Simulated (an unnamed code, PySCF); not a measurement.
Breaking the Al1–H2 bond in AlH5O (SMILES O.[AlH3]) (multiplicity 1 held, fragments rigid). Energies count from the point at 1.590 Å.
Geometry at that point (charge 0, multiplicity 1):
| atom | x (Å) | y (Å) | z (Å) |
|---|---|---|---|
| Al | -0.6979 | 0.3557 | -0.1088 |
| H | -0.9357 | 0.8594 | 1.3803 |
| H | -0.1970 | 1.4363 | -1.1709 |
| H | -1.5082 | -0.8913 | -0.6710 |
| O | 1.0645 | -0.6119 | 0.2251 |
| H | 1.7612 | -0.0706 | 0.6184 |
| H | 1.4368 | -1.0625 | -0.5438 |

Unrestricted levels (U-) break spin symmetry where that is lower. Active spaces are followed from a long bond inwards. Levels need not reach the same state.

Frozen-core correlation. Rows in 3-21G, 6-31G* carry no dispersion term and start afresh at each structure (6-31G* with six Cartesian d functions). MP2/6-31G* freezes PySCF's default core.

Codes used: the unnamed code with Gaussian orbitals; PySCF for 3-21G rows, 6-31G* rows.

Other levels give for the energy at R = 5.087 Å: U-PBE/cc-pV(T+d)Z 3.700; U-B3LYP/cc-pV(T+d)Z 3.911; U-wB97X-V/cc-pV(T+d)Z 4.016; FIC-MRCISD+Q on CASSCF(2,2)/cc-pV(T+d)Z 3.933 eV.

Task: What do these common cheap choices give for the same quantity: R-HF/3-21G, R-HF/6-31G*, U-HF/6-31G*, R-MP2/6-31G*?

Result: R-HF/3-21G 6.818; R-HF/6-31G* 6.745; U-HF/6-31G* 3.120; R-MP2/6-31G* 5.102 eV. They span 3.120 to 6.818 eV.

Doubts at one or more of the structures used: a restricted determinant that unrestricted orbitals would lower (R-HF/3-21G, R-HF/6-31G*, R-MP2/6-31G*); a spin-contaminated determinant (U-HF/6-31G*, U-PBE/cc-pV(T+d)Z, U-B3LYP/cc-pV(T+d)Z, U-wB97X-V/cc-pV(T+d)Z).
